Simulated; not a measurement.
`CCCCS` + `BCl` → `SCBCl` + `CCC`  (formal exchange of groups at a C–C bond)

Calculated with an electronic-structure code (gas phase, PBE0-D4/def2-TZVP geometries, no zero-point term in ΔE). CCSD(T)/CBS is the MP2 limit (def2-TZVPP, def2-QZVPP) plus CCSD(T) − MP2 in def2-TZVPP, frozen cores. This one scheme is used for every species. DFT in def2-TZVPP. HSE06 is defined as in plane-wave codes. One conformer a species, not always the lowest.

| level | ΔE (kJ/mol) |
| --- | --- |
| HSE06-D4 | -46.6 |
| r2SCANh | -48.3 |

**Question.** What does CCSD(T)/CBS give? (Best estimate.)

**Answer.** The program gave: -40.8 kJ/mol. The listed levels differ from it by -5.8, -7.5 kJ/mol.

Largest T1 diagnostic among the species: 0.012.

At CCSD(T), def2-SVP lies +5.6 kJ/mol from the extrapolated value and def2-TZVPP +0.7 kJ/mol. Leaving LDA and LC-ωPBE aside and taking each functional with its dispersion term where it has one, the values, not all of them listed here, spread over 7.6 kJ/mol, from B97M-V to ωB97X-V.

CCSD(T)/CBS has its own doubt, a few kJ/mol and more with outer-core shells, so smaller differences from it don't rank the levels.

Wall-clock times of runs on species here (4 to 15 atoms): HSE06-D4/def2-TZVPP single point, 0.65 s on 2 threads; PBE0-D4/def2-TZVP vibrational analysis (4 runs), 3.1 s to 4.7 min each on 2 to 4 threads. They ran on Arm Neoverse V1 or Intel Xeon Platinum 8259CL (where recorded). Some hosts were shared with other jobs. The program was a development build.
